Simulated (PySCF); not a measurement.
Members of one series of related molecules.

All values: CAM-B3LYP/def2-SVPD (PySCF) at PBE0-D3(BJ)/def2-SVP geometries, gas phase, one conformer each. Core orbitals are frozen in the response; Δα² is half the sum of the squared differences of the principal polarisabilities. Atoms past krypton carry effective core potentials.

**Question.** Rank by mean static polarisability, highest first.
A. `[O+]#[C-]->[Pd](<-[PH3])(<-[C-]#[O+])<-[C-]#[O+]` (Pd(PH3)(CO)3)
B. `[PH3]->[Pd](<-[PH3])(<-[PH3])<-[PH3]` (Pd(PH3)4)
C. `[O+]#[C-]->[Pd](<-[PH3])(<-[PH3])<-[C-]#[O+]` (Pd(PH3)2(CO)2)
D. `[O+]#[C-]->[Pd](<-[PH3])(<-[PH3])<-[PH3]` (Pd(PH3)3(CO))

**Answer.** B (23.33 Å³), D (20.84 Å³), C (18.44 Å³), A (16.06 Å³).

**Question.** Rank by dipole moment, highest first.
A. Pd(PH3)(CO)3, `[O+]#[C-]->[Pd](<-[PH3])(<-[C-]#[O+])<-[C-]#[O+]`
B. Pd(PH3)3(CO), `[O+]#[C-]->[Pd](<-[PH3])(<-[PH3])<-[PH3]`
C. Pd(PH3)2(CO)2, `[O+]#[C-]->[Pd](<-[PH3])(<-[PH3])<-[C-]#[O+]`
D. Pd(PH3)4, `[PH3]->[Pd](<-[PH3])(<-[PH3])<-[PH3]`

**Answer.** C (3.36 D), B (3.02 D), A (2.80 D), D (0.02 D).

All values together:

| SMILES | formula | μ (D) | HOMO (eV) | LUMO (eV) | α (Å³) | Δα (Å³) | electrons | α per electron (Å³) | ΔSCF removal energy (eV) |
| --- | --- | --- | --- | --- | --- | --- | --- | --- | --- |
| [PH3]->[Pd](<-[PH3])(<-[PH3])<-[PH3] | H12P4Pd | 0.02 | -6.70 | 1.08 | 23.33 | 0.17 | 118 | 0.198 | – |
| [O+]#[C-]->[Pd](<-[PH3])(<-[PH3])<-[C-]#[O+] | C2H6O2P2Pd | 3.36 | -7.59 | 0.23 | 18.44 | 0.16 | 110 | 0.168 | 7.94 |
| [O+]#[C-]->[Pd](<-[PH3])(<-[C-]#[O+])<-[C-]#[O+] | C3H3O3PPd | 2.80 | -8.06 | -0.16 | 16.06 | 0.15 | 106 | 0.151 | 8.47 |
| [O+]#[C-]->[Pd](<-[PH3])(<-[PH3])<-[PH3] | CH9OP3Pd | 3.02 | -7.15 | 0.77 | 20.84 | 0.27 | 114 | 0.183 | – |

A dash marks a removal energy that wasn't run or isn't settled.

Run times: 4 timed runs behind this (TDDFT CAM-B3LYP/def2-SVPD; inputs of 11 to 17 atoms) took 94 s to 14 min of wall time each, on one thread of various Arm Neoverse and Intel Xeon processors. The hosts were shared with other jobs, which can slow a run.
